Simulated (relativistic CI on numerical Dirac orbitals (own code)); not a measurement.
# Energy levels of Db XLIX

Method of calculation: Dirac-Coulomb-Breit CI, orbitals from a KLI potential per configuration, model QED, unscaled Slater integrals (own radial code, finite nucleus).

Configurations in the expansion (outside the closed core [Ar] 3d10): 4s²4p⁶4d¹⁰4f¹¹, 4s²4p⁶4d⁹4f¹², 4s²4p⁶4d¹⁰4f¹⁰5s, 4s²4p⁶4d⁸4f¹³, 4s²4p⁶4d¹⁰4f⁹5s², 4s²4p⁵4d¹⁰4f¹², 4s²4p⁶4d¹⁰4f¹⁰5p, 4s²4p⁶4d¹⁰4f¹⁰5d, 4s²4p⁴4d¹⁰4f¹³, 4s4p⁶4d¹⁰4f¹², 4s²4p⁵4d⁹4f¹³, 4p⁶4d¹⁰4f¹³, 4s4p⁶4d⁹4f¹³, 4s4p⁵4d¹⁰4f¹³, 4s4p⁶4d¹⁰4f¹¹5s, 4p⁶4d¹⁰4f¹²5s. Levels of other configurations are missing.

The lowest level is 4s²4p⁶4d¹⁰4f¹¹ ⁴I°15/2, with 77 % of that term; Hund's rules for 4s²4p⁶4d¹⁰4f¹¹ give ⁴I° with J = 15/2, in agreement.

```tsv
No.	Configuration	Term	J	E (eV)	%	Next component (%)	Landé g
1	4s²4p⁶4d¹⁰4f¹¹	⁴I°	15/2	0.000	77	22 ²K°	1.159
2	4s²4p⁶4d¹⁰4f¹¹	²G°	9/2	5.334	46	34 ⁴F°	1.140
3	4s²4p⁶4d¹⁰4f¹¹	²H°	11/2	7.624	51	37 ⁴G°	1.134
4	4s²4p⁶4d¹⁰4f¹¹	²P°	3/2	8.784	39	37 ²D°	1.172
5	4s²4p⁶4d¹⁰4f¹¹	²D°	5/2	15.630	59	16 ⁴D°	1.151
6	4s²4p⁶4d¹⁰4f¹¹	²F°	7/2	19.369	49	19 ⁴D°	1.146
7	4s²4p⁶4d¹⁰4f¹¹	⁴I°	13/2	25.122	92	7 ²K°	1.087
8	4s²4p⁶4d¹⁰4f¹¹	²H°	9/2	30.209	39	36 ⁴F°	1.034
9	4s²4p⁶4d¹⁰4f¹¹	⁴G°	11/2	31.635	40	33 ²H°	1.123
10	4s²4p⁶4d¹⁰4f¹¹	⁴F°	7/2	32.118	62	33 ²G°	1.103
11	4s²4p⁶4d¹⁰4f¹¹	⁴S°	3/2	32.980	49	25 ²D°	1.317
12	4s²4p⁶4d¹⁰4f¹¹	²K°	15/2	33.080	56	22 ²L°	1.059
13	4s²4p⁶4d¹⁰4f¹¹	⁴G°	9/2	35.511	70	15 ⁴F°	1.157
14	4s²4p⁶4d¹⁰4f¹¹	²D°	5/2	36.364	52	30 ⁴F°	1.153
15	4s²4p⁶4d¹⁰4f¹¹	²P°	1/2	37.920	78	22 ⁴D°	0.511
16	4s²4p⁶4d¹⁰4f¹¹	²I°	13/2	38.825	68	32 ²K°	1.023
17	4s²4p⁶4d¹⁰4f¹¹	²I°	11/2	39.799	47	42 ²H°	1.024
18	4s²4p⁶4d¹⁰4f¹¹	²L°	17/2	40.825	100		1.051
19	4s²4p⁶4d¹⁰4f¹¹	⁴D°	3/2	40.856	42	38 ²D°	0.984
20	4s²4p⁶4d¹⁰4f¹¹	⁴D°	7/2	41.493	66	13 ⁴G°	1.288
21	4s²4p⁶4d¹⁰4f¹¹	²F°	5/2	41.538	35	34 ⁴G°	0.889
22	4s²4p⁶4d¹⁰4f¹¹	²H°	9/2	46.678	61	32 ²G°	0.974
23	4s²4p⁶4d¹⁰4f¹¹	²G°	7/2	52.371	80	13 ²F°	0.943
24	4s²4p⁶4d¹⁰4f¹¹	⁴I°	11/2	53.173	68	26 ²H°	1.005
25	4s²4p⁶4d¹⁰4f¹¹	⁴I°	9/2	56.583	42	32 ²G°	0.971
26	4s²4p⁶4d¹⁰4f¹¹	⁴F°	5/2	60.743	49	36 ²D°	1.030
27	4s²4p⁶4d¹⁰4f¹¹	⁴F°	3/2	61.147	32	31 ²P°	1.134
28	4s²4p⁶4d¹⁰4f¹¹	²G°	7/2	61.602	51	36 ⁴G°	0.956
29	4s²4p⁶4d¹⁰4f¹¹	²K°	13/2	61.925	61	32 ²I°	0.982
30	4s²4p⁶4d¹⁰4f¹¹	²F°	5/2	63.391	84	11 ⁴G°	0.835
31	4s²4p⁶4d¹⁰4f¹¹	²L°	15/2	65.834	76	22 ²K°	0.965
32	4s²4p⁶4d¹⁰4f¹¹	²D°	3/2	66.862	40	32 ⁴D°	0.999
33	4s²4p⁶4d¹⁰4f¹¹	²F°	7/2	66.973	48	31 ⁴G°	1.107
34	4s²4p⁶4d¹⁰4f¹¹	⁴D°	5/2	67.610	37	32 ²D°	1.095
35	4s²4p⁶4d¹⁰4f¹¹	⁴D°	1/2	67.664	78	22 ²P°	0.134
36	4s²4p⁶4d¹⁰4f¹¹	²H°	11/2	68.379	49	46 ²I°	1.016
37	4s²4p⁶4d¹⁰4f¹¹	²G°	9/2	74.501	66	26 ²H°	1.042
38	4s²4p⁶4d¹⁰4f¹¹	²H°	9/2	83.488	46	31 ⁴I°	0.896
39	4s²4p⁶4d¹⁰4f¹¹	²F°	7/2	89.441	81	14 ²G°	1.114
40	4s²4p⁶4d¹⁰4f¹¹	²D°	3/2	92.005	55	16 ⁴F°	0.878
41	4s²4p⁶4d¹⁰4f¹¹	²F°	5/2	98.833	60	19 ⁴G°	0.874
42	4s²4p⁶4d¹⁰4f¹⁰5s	⁶I	17/2	389.700	53	37 ⁴K	1.220
43	4s²4p⁶4d¹⁰4f¹⁰5s	⁴I	15/2	392.724	39	25 ²K	1.116
44	4s²4p⁶4d¹⁰4f¹⁰5s	⁴G	11/2	398.061	48	19 ⁶F	1.247
45	4s²4p⁶4d¹⁰4f¹⁰5s	²D	5/2	399.813	27	25 ⁴P	1.354
```

Energies count from the lowest computed level; ° marks odd parity.

The mean weight of the leading LS term, summed over parents, in these 45 levels is 57 %, and that of the leading jj configuration (from the same eigenvectors) 97 %, so jj coupling describes them better and the LS labels are nominal.

At this charge energies of transitions that change n are usually good to better than 1 %, and those within a shell (Δn = 0) to a few per cent.

LS names give the leading component of a level, which can be under half, so a name can repeat, a term be missing and a line seem to break the LS rules.

The calculation behind this took 1.9 s (wall time) on one thread (processor not recorded).
